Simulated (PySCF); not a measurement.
Compound: C8H9 (doublet state).
Structure used (GFN2-xTB), in Å, numbered top down from 1:
```
atom  x, y, z in Å
C1     2.545   -0.005    0.663
C2     1.330   -0.432    0.317
C3     0.531   -1.359    1.028
C4    -0.764   -1.510    0.979
C5    -1.611   -0.544    0.151
C6    -0.765    0.516   -0.490
C7    -1.165    1.772   -0.613
C8     0.596    0.056   -0.929
H9     3.075    0.728    0.080
H10    3.043   -0.385    1.538
H11   -1.305   -2.287    1.497
H12   -2.105   -1.145   -0.621
H13   -2.388   -0.096    0.774
H14   -2.134    2.098   -0.274
H15   -0.547    2.524   -1.075
H16    0.500   -0.780   -1.627
H17    1.154    0.861   -1.408
```

The species is `C=C1[C]=CCC(=C)C1` [radical].

Level of theory: UKS B3LYP, pcH-1 on C H, non-relativistic, mean-field spin-orbit, GIAO (PySCF 2.14.0). The structure is a single GFN2-xTB conformer in the gas phase; no vibrational or solvent corrections. Couplings are sensitive to structure, and on GFN2-xTB geometries they can be far from those on DFT ones. The SCF solution wasn't tested for stability.

(1) Predict the first-order ENDOR lines of H11, H9, H10, H12/H13, H16/H17, H14 and H15 under fast tumbling at B = 338.9 mT (X band).

(2) Which pairs are centred on the nuclear Larmor frequency, and which on half the coupling?

(3) At what field would the lower line of H12/H13 fall to zero frequency?

Results:

(1) ν± = |νn ± a/2|, one line for each electron-spin manifold; νn = |g_N| × 7.62259 MHz/T × B.

```json
{"nuclei": "H11", "isotope": "1H", "g_N": "5.5857", "νn (MHz)": "14.43", "a_iso (MHz)": "78.24", "lower line (MHz)": "24.69", "upper line (MHz)": "53.55"}
{"nuclei": "H9", "isotope": "1H", "g_N": "5.5857", "νn (MHz)": "14.43", "a_iso (MHz)": "-10.37", "lower line (MHz)": "9.24", "upper line (MHz)": "19.62"}
{"nuclei": "H10", "isotope": "1H", "g_N": "5.5857", "νn (MHz)": "14.43", "a_iso (MHz)": "-8.85", "lower line (MHz)": "10.01", "upper line (MHz)": "18.85"}
{"nuclei": "H12/H13", "isotope": "1H", "g_N": "5.5857", "νn (MHz)": "14.43", "a_iso (MHz)": "-8.81", "lower line (MHz)": "10.03", "upper line (MHz)": "18.83"}
{"nuclei": "H16/H17", "isotope": "1H", "g_N": "5.5857", "νn (MHz)": "14.43", "a_iso (MHz)": "2.66", "lower line (MHz)": "13.10", "upper line (MHz)": "15.76"}
{"nuclei": "H14", "isotope": "1H", "g_N": "5.5857", "νn (MHz)": "14.43", "a_iso (MHz)": "-1.82", "lower line (MHz)": "13.52", "upper line (MHz)": "15.34"}
{"nuclei": "H15", "isotope": "1H", "g_N": "5.5857", "νn (MHz)": "14.43", "a_iso (MHz)": "-1.45", "lower line (MHz)": "13.70", "upper line (MHz)": "15.15"}
```

(2) Centred on νn, since |a| < 2νn: H9, H10, H12/H13, H16/H17, H14 and H15. Centred on |a|/2 and split by 2νn: H11.

(3) Where νn = |a|/2, that is B = 4.40 MHz/(5.5857 × 7.62259 MHz/T) = 103 mT, as far as first order holds there.

Nuclei that the bonding pattern makes equivalent are averaged, as if the motion that swaps them (rotation, inversion, ring flip) were fast. The 1H value of +2.7 MHz is a mean of couplings from -7.5 to 12.9 MHz in this one geometry, not an average over conformers.

The largest Mulliken spin populations are on C3 (+0.96), C4 (-0.15), C1 (+0.14) and C2 (-0.10). C3 is the only atom above +0.15.

The PySCF run behind this (17 atoms in its input) took 91 s of wall time on one thread of Arm Neoverse V2, with a peak memory of 0.97 GiB. The host was shared, so the time is rough.
